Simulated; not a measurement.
`F[SiH](F)Cl` + `F[C](F)F`• → `F[Si](F)Cl`• + trifluoromethane  (hydrogen abstraction from the Si–H bond)

Computed with an electronic-structure code on PBE0-D4/def2-TZVP structures; ΔE is electronic, products minus reactants. CBS: MP2 limit from def2 TZ/QZ plus the TZ coupled-cluster correction, frozen cores. This one scheme is used for every species. Open shells (•) are unrestricted, without spin–orbit coupling.

`F[SiH](F)Cl`:

```xyz
5

F     1.097   -1.013   -0.548
Si   -0.013    0.012   -0.097
F     0.614    1.457   -0.173
Cl   -0.532   -0.380    1.813
H    -1.166   -0.076   -0.996
```

`F[C](F)F`•:

Cartesian coordinates in Å:
```
F -0.804 0.872 0.413
C 0.017 -0.140 0.260
F 1.226 0.266 -0.051
F -0.440 -0.999 -0.622
```

`F[Si](F)Cl`•:

Z-matrix (Å, degrees):
```
Si
F 1 1.585
Cl 1 2.036 2 108.9
F 1 1.585 2 107.0 3 -117.6
```

`FC(F)F`:

Cartesian coordinates in Å:
```
F 0.590 -1.011 0.591
C 0.039 0.046 -0.002
F -0.329 -0.304 -1.233
F -1.049 0.394 0.681
H 0.749 0.875 -0.038
```

```csv
species,CCSD(T)/CBS(def2) energy (Eh)
`F[SiH](F)Cl`,-949.23245
`F[C](F)F`•,-337.34656
`F[Si](F)Cl`•,-948.56748
`FC(F)F`,-338.02896
```

Work out ΔE.

ΔE = (-948.56748) + (-338.02896) − (-949.23245) − (-337.34656) = -0.01743 Eh = -45.8 kJ/mol.

What do rigid-rotor, harmonic-oscillator terms from PBE0-D4/def2-TZVP frequencies (298.15 K, 1 bar) make of the CCSD(T)/CBS value? (Best estimate.)

The calculation gave: ΔZPE = +9.8 kJ/mol, ΔH = -36.1 kJ/mol, ΔS = 0 J/(mol·K), ΔG = -36.2 kJ/mol. Open shells count their whole term as degenerate.

Largest T1 diagnostic among the species: 0.014.

At CCSD(T), def2-SVP lies +6.1 kJ/mol from the extrapolated value and def2-TZVPP +0.8 kJ/mol. In def2-TZVPP, CCSD(T) changes the Hartree–Fock value by −18.7 kJ/mol (the triples alone add −2.0 kJ/mol) and MP2 changes it by −25.3 kJ/mol.

Wall-clock times of runs on species here (4 to 5 atoms): CCSD(T)/def2-SVP single point (4 runs), 0.5 to 3 s each; PBE0-D4/def2-TZVPP single point (4 runs), 0.65 to 5.5 s each; PBE0-D4/def2-TZVP relaxation (4 runs), 3.8 to 46 s each; CCSD(T)/def2-TZVPP single point (4 runs), 4.3 to 51 s each; PBE0-D4/def2-TZVP vibrational analysis (4 runs), 11 to 53 s each. They ran on 2 to 4 threads of Arm Neoverse V2 (where recorded). Some hosts were shared with other jobs. The program was a development build.
